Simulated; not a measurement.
The numbers below are computed, except where a source is named.
All-electron atom: Fm in [Rn] 5f13.5 6d0.5 (fractional occupations, a model configuration). Level of theory: scalar-relativistic Kohn-Sham, BLYP, spin-polarised, spherical densities, point nucleus; open shells are filled with parallel spins first (spin-orbit coupling, left out, can overturn this in heavy ions) (a radial shooting solver on a logarithmic mesh with Libxc functionals).

Normalised radial functions P(r) = r R(r), r in bohr:

| r | 6s up | 6s down | 6d up |
|---|---|---|---|
| 0.0005966 | 0.0665 | 0.0664 | 0.0000 |
| 0.0008552 | 0.0821 | 0.0820 | 0.0000 |
| 0.001226 | 0.0997 | 0.0997 | 0.0000 |
| 0.001757 | 0.1184 | 0.1183 | 0.0000 |
| 0.002498 | 0.1351 | 0.1350 | 0.0000 |
| 0.003581 | 0.1462 | 0.1461 | 0.0001 |
| 0.005132 | 0.1436 | 0.1435 | 0.0002 |
| 0.007356 | 0.1168 | 0.1166 | 0.0005 |
| 0.01046 | 0.0568 | 0.0567 | 0.0013 |
| 0.01499 | -0.0413 | -0.0412 | 0.0030 |
| 0.02149 | -0.1539 | -0.1537 | 0.0066 |
| 0.0308 | -0.2160 | -0.2157 | 0.0136 |
| 0.04415 | -0.1354 | -0.1353 | 0.0245 |
| 0.06277 | 0.0995 | 0.0995 | 0.0352 |
| 0.08998 | 0.2987 | 0.2984 | 0.0349 |
| 0.129 | 0.1194 | 0.1193 | 0.0083 |
| 0.1848 | -0.3329 | -0.3326 | -0.0364 |
| 0.2628 | -0.2907 | -0.2904 | -0.0488 |
| 0.3767 | 0.3937 | 0.3934 | 0.0086 |
| 0.54 | 0.4785 | 0.4779 | 0.0759 |
| 0.774 | -0.4673 | -0.4671 | 0.0483 |
| 1.101 | -1.0721 | -1.0715 | -0.0617 |
| 1.577 | -0.7749 | -0.7753 | -0.1692 |
| 2.261 | -0.2730 | -0.2738 | -0.2302 |
| 3.241 | -0.0463 | -0.0466 | -0.2589 |
| 4.608 | -0.0034 | -0.0034 | -0.2719 |
| 6.605 | -0.0001 | -0.0001 | -0.2757 |
| 9.467 | 0.0000 | 0.0000 | -0.2630 |
| 13.57 | 0.0000 | 0.0000 | -0.2079 |
| 19.29 | 0.0000 | 0.0000 | -0.1181 |
| 27.65 | 0.0000 | 0.0000 | -0.0408 |
| 39.64 | 0.0000 | 0.0000 | -0.0073 |

6s up: eigenvalue -55.723 eV, 5 radial nodes at r = 0.0131, 0.0550, 0.142, 0.310, 0.661 bohr, <r> = 1.26 bohr, 90 % of the charge inside 1.80 bohr. 6s down: eigenvalue -55.454 eV, 5 radial nodes at r = 0.0131, 0.0550, 0.142, 0.310, 0.661 bohr, <r> = 1.26 bohr, 90 % of the charge inside 1.81 bohr. 6d up: eigenvalue -0.356 eV, 3 radial nodes at r = 0.138, 0.363, 0.917 bohr, <r> = 9.53 bohr, 90 % of the charge inside 16.9 bohr.

Empty levels of this run are not shown, since the potential may be unsettled where no density lies.

Timing: the calculation behind this took 3.1 s of wall time on one thread (processor not recorded).
